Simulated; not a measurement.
Results of a calculation; reference values are marked as such.
Problem. Species: Lr I. Configuration: [Rn] 5f14 7s2 7p1. Code: a radial shooting solver on a logarithmic mesh with Libxc functionals. Model: Dirac Kohn-Sham, PBEsol, spin-unpolarised, spherical densities, finite nucleus; open shells fill j = l - 1/2 first; Fermi nuclear charge, rms radius 5.95 fm (estimated from 0.836 A^(1/3) + 0.57 fm). Some entries of the table are withheld. Estimate them.

| orbital | occ. | eigenvalue (Ry) | r(max) (bohr) |
|---|---|---|---|
| 1s1/2 | 2 | -11260.44 | 0.006499 |
| 2s1/2 | 2 | -2199.914 | 0.04046 |
| 2p1/2 | 2 | -2134.148 | (1) |
| 2p3/2 | 4 | -1632.406 | (2) |
| 3s1/2 | 2 | -574.5444 | 0.1152 |
| 3p1/2 | 2 | -543.4125 | 0.1056 |
| 3p3/2 | 4 | -424.4556 | 0.1262 |
| 3d3/2 | 4 | (3) | 0.09607 |
| 3d5/2 | 6 | (4) | 0.1013 |
| 4s1/2 | 2 | -155.5897 | 0.2551 |
| 4p1/2 | 2 | -140.8714 | 0.2498 |
| 4p3/2 | 4 | -108.1471 | 0.2883 |
| 4d3/2 | 4 | -84.97680 | 0.2746 |
| 4d5/2 | 6 | -79.27411 | 0.2851 |
| 4f5/2 | 6 | -48.73315 | 0.2364 |
| 4f7/2 | 8 | -47.12114 | 0.2408 |
| 5s1/2 | 2 | -36.47536 | 0.5155 |
| 5p1/2 | 2 | (5) | 0.5242 |
| 5p3/2 | 4 | (6) | 0.5998 |
| 5d3/2 | 4 | -12.44815 | 0.6308 |
| 5d5/2 | 6 | -11.17348 | 0.6540 |
| 6s1/2 | 2 | -5.29787 | 1.074 |
| 6p1/2 | 2 | -3.39710 | 1.156 |
| 6p3/2 | 4 | -2.03804 | 1.379 |
| 5f5/2 | 6 | -1.09167 | 0.7562 |
| 5f7/2 | 8 | -0.89651 | 0.7728 |
| 7s1/2 | 2 | -0.44890 | 2.856 |
| 7p1/2 | 1 | -0.17614 | (7) |
| 7p3/2 | 0 | -0.09920 | (8) |

Solution. 
(1) 2p1/2 r(max) (bohr): 0.02772
(2) 2p3/2 r(max) (bohr): 0.03820
(3) 3d3/2 eigenvalue (Ry): -375.4948
(4) 3d5/2 eigenvalue (Ry): -353.1909
(5) 5p1/2 eigenvalue (Ry): -30.25293
(6) 5p3/2 eigenvalue (Ry): -21.54057
(7) 7p1/2 r(max) (bohr): 3.647
(8) 7p3/2 r(max) (bohr): 4.522

Time and hardware: the run behind this took 0.24 s (wall time) on one thread (processor not recorded).
